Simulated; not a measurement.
Charge is removed step by step from the 3s down level of neutral lanthanum, starting from [Ne] 3s(up 1, down 1) 3p6 3d10 4s2 4p6 4d10 5s2 5p6 5d1 6s2. Calculated with a radial shooting solver on a logarithmic mesh with Libxc functionals: scalar-relativistic Kohn-Sham, BLYP, spin-polarised, spherical densities, finite nucleus; open shells are filled with parallel spins first (spin-orbit coupling, left out, can overturn this in heavy ions); Fermi nuclear charge, rms radius 4.855 fm. At the starting occupation the eigenvalue is -1319.0 eV. Estimate the energy to remove one whole electron from this level, the eigenvalue at the end, and how far E(n) bends from a straight line.

Answer. Delta-SCF 1341.1 eV; final eigenvalue -1365.6 eV; the deviation from the straight line is -5.827 eV at 0.5 electron removed, the largest on the grid computed. Slater's transition state (half an electron removed) gives 1342.0 eV. Integrating minus the eigenvalue over the occupation (Janak's theorem) gives 1342.1 eV. In this scalar-relativistic scheme the density is built from large components alone, so the theorem holds only approximately. The mean slope of the eigenvalue, de/dn, is 46.6 eV per electron.

Run times: 5 timed runs behind this needed 0.27 to 0.29 s of wall time each (median 0.28 s), on one thread (processor not recorded).
